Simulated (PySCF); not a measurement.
An unknown is described by computed data only.

Formula: C7H4ClN.

| Property | Result |
| --- | --- |
| UV, strongest line | among the 10 lowest singlet transitions: S7 at 6.78 eV (183 nm, f = 0.443) [TDDFT PBE0/def2-SVPD] |
| NMR, other nuclei | isotropic shieldings of nuclei other than C and H, by class: -57 (1 N), 685 (1 Cl) ppm [GIAO PBE0/pcSseg-1] |
| UV, first state | lowest singlet excitation: 5.04 eV (246 nm, f = 0.000) [TDDFT PBE0/def2-SVPD] |
| 1H NMR | chemical shifts (computed TMS as zero) by class: 7.67 (2 H), 7.51 (2 H) ppm [GIAO PBE0/pcSseg-1] |
| Rotational structure | rotational constants A, B, C: 5.645, 0.693, 0.617 GHz [PBE0-D3(BJ)/def2-SVP] |
| Dipole | 3.14 D [PBE0/def2-SVPD] |
| Triplet | lowest triplet excitation (Tamm–Dancoff): 3.56 eV [TDA PBE0/def2-SVPD] |
| 13C NMR | chemical shifts (computed TMS as zero) by class: 150.3 (1 C), 140.2 (2 C), 135.2 (2 C), 123.4 (1 C), 115.7 (1 C) ppm [GIAO PBE0/pcSseg-1] |
| Valence photoelectron | vertical ionisation energy: 9.48 eV [ΔSCF PBE0/def2-SVPD] |
| Polarisability | 101.5 au [PBE0/def2-SVPD] |

The electronic properties come from PySCF, for the isolated species, density fitting. Levels stand in brackets. Isolated species at its PBE0-D3(BJ)/def2-SVP geometry, gas phase. NMR classes are plain means over equivalent atoms (diastereotopic ones count apart unless rotation or inversion swaps them), as if these changed places fast.

**Question.** What is the compound? Reason from the data.

**Answer.** Numbering: `[N:1]#[C:2][c:3]1[cH:4][cH:5][c:6]([Cl:7])[cH:8][cH:9]1`. Its formula, C7H4ClN, gives 6 degrees of unsaturation: 1 ring and 5 π bonds in the structure found (Kekulé form). 7 carbons fall into 5 classes; from least to most shielded: aromatic C–Cl carbon [C6] (150.3 ppm), aromatic CH carbon [C4/C9] (140.2 ppm, 2 C), aromatic CH carbon [C5/C8] (135.2 ppm, 2 C), nitrile carbon [C2] (123.4 ppm), substituted aromatic carbon [C3] (115.7 ppm). Hydrogen classes from least to most shielded: 2 H on 2 aromatic CH carbons, C4/C9 (7.67 ppm), 2 H on 2 aromatic CH carbons, C5/C8 (7.51 ppm). The other shieldings belong to: -57 ppm, nitrile nitrogen [N1]; 685 ppm, aryl chlorine [Cl7]. The first electron is taken from the HOMO, whose largest Löwdin shares are 0.21 on the aryl chlorine, 0.17 on the aromatic C–Cl carbon, 0.16 on the substituted aromatic carbon and 0.11 on the nitrile nitrogen. The optimised geometry has point group C2v and is an asymmetric top. Structure: `C(#N)c1ccc(Cl)cc1` (4-chlorobenzonitrile). Computed isomers that give other values at the same levels: `N#Cc1ccccc1Cl` (rotational constant A: 1.976 GHz; this holds for the one conformer computed); `N#Cc1cccc(Cl)c1` (13C chemical shifts (computed TMS as zero) by class: 146.5 (1 C), 139.6 (1 C), 138.6 (1 C), 136.8 (1 C), 135.1 (1 C), 123.3 (1 C), 119.4 (1 C) ppm). The assignments are read from this structure; whether some other isomer fits the data as well wasn't checked.

Wall times with 13 atoms in the input: PBE0/pcSseg-1 NMR shielding (2 runs), 24 to 25 s each; PBE0-D3(BJ)/def2-SVP geometry optimisation (2 runs), 30 to 74 s each; TDDFT PBE0/def2-SVPD, 2.4 min. They ran on one thread (processor not recorded). The times give a sense of scale, and aren't a controlled comparison.
